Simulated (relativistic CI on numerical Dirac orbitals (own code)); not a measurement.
# Hs LXXII: sensitivity of the levels to the model

Base calculation: Dirac-Coulomb-Breit CI, orbitals from a KLI potential per configuration, model QED (radiative potential, 1s self-energy scaled to tabulated hydrogen-like ionisation energies), unscaled Slater integrals.

Configurations in the expansion (outside the closed core [Ar] 3d10): 4s²4p⁶4d, 4s²4p⁶4f, 4s²4p⁵4d², 4s²4p⁵4d4f, 4s4p⁶4d², 4s4p⁶4d4f, 4s²4p⁶5s, 4s²4p⁶5p, 4p⁶4d³, 4p⁵4d⁴, 4p⁵4d³4f, 4s4p⁶4f², 4s4p⁵4f³, 4p⁶4f³. Double excitations out of closed p, d and f shells are left out; levels of such configurations are missing from the list, as are those of other unlisted configurations, and high levels can miss mixing partners.

Variants: (1) one mean potential for all configurations. Shifts of the energy above 4s²4p⁶4d ²D3/2, in eV, for the lowest level and the first level of each name with at least 55 % of one term (blank where a level changes its place among those of its configuration and J or its character, or is not in the variant):

```
            Level     Base    Δ(1)
   4s²4p⁶4d ²D3/2    0.000   0.000
   4s²4p⁶4d ²D5/2  136.735  +0.002
 4s²4p⁵4d² ⁴D°1/2  287.991  -0.246
 4s²4p⁵4d² ⁴G°9/2  419.920  -0.244
4s²4p⁵4d² ²H°11/2  427.757  -0.245
 4s²4p⁵4d² ²G°9/2  441.603  -0.246
 4s²4p⁵4d² ²P°1/2  472.610  -0.250
  4s²4p⁶4f ²F°5/2  501.458  -0.335
  4s²4p⁶4f ²F°7/2  517.605  -0.371
4s²4p⁵4d² ⁴G°11/2  555.869  -0.242
 4s²4p⁵4d4f ⁴G5/2  742.324  -0.610
 4s²4p⁵4d4f ⁴D1/2  759.871  -0.614
```

At this charge energies of transitions that change n are usually good to better than 1 %, and those within a shell (Δn = 0) to a few per cent.

Ionisation energy from the two ground configurations alone: base 5311.41 eV. The NIST ASD value (theoretical) is 5310 eV.

LS names give the leading component of a level, which can be under half, so a name can repeat, a term be missing and a line seem to break the LS rules.

Of two timed runs behind this, the shorter needed 2 s of wall time and the longer 2.5 s, on one thread of Arm Neoverse N1. The hosts were shared with other jobs.
